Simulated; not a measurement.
Fractional charge and spin in the 6p shell of thorium: the spin-up occupation runs from 2 to 3 and the spin-down occupation from 2 to 3; the fullest corner is Th3+, [Hg] 5f(up 0.5, down 0.5) 6p(up 3, down 3). Method: scalar-relativistic Kohn-Sham, LDA (Slater exchange, Perdew-Wang correlation), spin-polarised, spherical densities, finite nucleus; Fermi nuclear charge, rms radius of each element as measured or else 0.836 A^(1/3) + 0.57 fm; computed with a radial shooting solver on a logarithmic mesh with Libxc functionals. Energy (eV) above the fullest corner. The planes named below are the two flat planes that join the four corners, with an edge along up + down = one added electron.

| down \ up | 2 | 2.25 | 2.5 | 2.75 | 3 |
|---|---|---|---|---|---|
| 2 | 109.128 | 92.892 | 77.387 | 62.609 | 48.551 |
| 2.25 | 92.892 | 77.431 | 62.695 | 48.677 | 35.371 |
| 2.5 | 77.387 | 62.695 | 48.719 | 35.452 | 22.890 |
| 2.75 | 62.609 | 48.677 | 35.452 | 22.930 | 11.102 |
| 3 | 48.551 | 35.371 | 22.890 | 11.102 | 0.000 |

Corners above the fullest one (they belong to Th4+ and the next ion): (up 3, down 2) 48.551 eV, (up 2, down 3) 48.551 eV, (up 2, down 2) 109.13 eV. With half an added electron in each spin the energy lies 0.168 eV from the planes, and with half an added electron in spin up alone -1.452 eV. The planes are only a guide here: the flat-plane condition holds for ground states with one frontier orbital, while this shell lies below other occupied shells, so the corners above the fullest one are inner-hole states and not the ground states of those ions.

Timing: 15 timed runs behind this needed 0.38 to 0.41 s of wall time each (median 0.39 s), on one thread (processor not recorded).
